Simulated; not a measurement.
`CC(=O)O[Si](F)(Cl)Cl` + `OBCl` → `CC(=O)OBCl` + `O[Si](F)(Cl)Cl`  (substitution at a C–O bond)

Computed with an electronic-structure code on PBE0-D4/def2-TZVP structures; ΔE is electronic, products minus reactants. CCSD(T)/CBS is the MP2 limit (def2-TZVPP, def2-QZVPP) plus CCSD(T) − MP2 in def2-TZVPP, frozen cores. This one scheme is used for every species. Functionals use def2-TZVPP. B3LYP here is the variant with VWN-RPA as its local correlation; programs differ in this. HSE06 is defined as in plane-wave codes. One conformer a species, not always the lowest.

| level | ΔE (kcal/mol) | difference from CCSD(T)/CBS |
| --- | --- | --- |
| BLYP-D4 | 5.1 | 1.1 |
| B3LYP-D4 | 4.6 | 0.6 |
| HSE06-D4 | 4.4 | 0.4 |
| CAM-B3LYP-D4 | 4.2 | 0.2 |
| PBE-QIDH | 3.9 | -0.1 |
| revPBE | 3.7 | -0.3 |
| PBE0 | 3.7 | -0.3 |
| HF/def2-SVP | 4.6 | 0.6 |
| SCS-MP2/def2-QZVPP | 3.9 | -0.1 |
| MP2/CBS(def2) | 4.2 | 0.2 |
| CCSD(T)/CBS | 4.0 | 0 |

Largest T1 diagnostic among the species: 0.014.

Leaving LDA and LC-ωPBE aside and taking each functional with its dispersion term where it has one, the values, not all of them listed here, spread over 1.6 kcal/mol, from B2PLYP to revPBE-D4. In def2-TZVPP, CCSD(T) changes the Hartree–Fock value by +1.5 kcal/mol (the triples alone add +0.3 kcal/mol) and MP2 changes it by +1.7 kcal/mol.

CCSD(T)/CBS has its own doubt, a few kJ/mol and more with outer-core shells, so smaller differences from it don't rank the levels.

Wall times of runs on species here (5 to 11 atoms): revPBE-D4/def2-TZVPP single point (4 runs), 0.75 to 6.5 s each on 2 to 4 threads, plus one NVIDIA H100 GPU for one of the runs; CCSD(T)/def2-QZVPP single point, 4.8 min on 2 threads. The processor was Intel Xeon at 2.6 GHz (where recorded). Some hosts and some GPUs were shared, so the times are rough. The program was a development build.
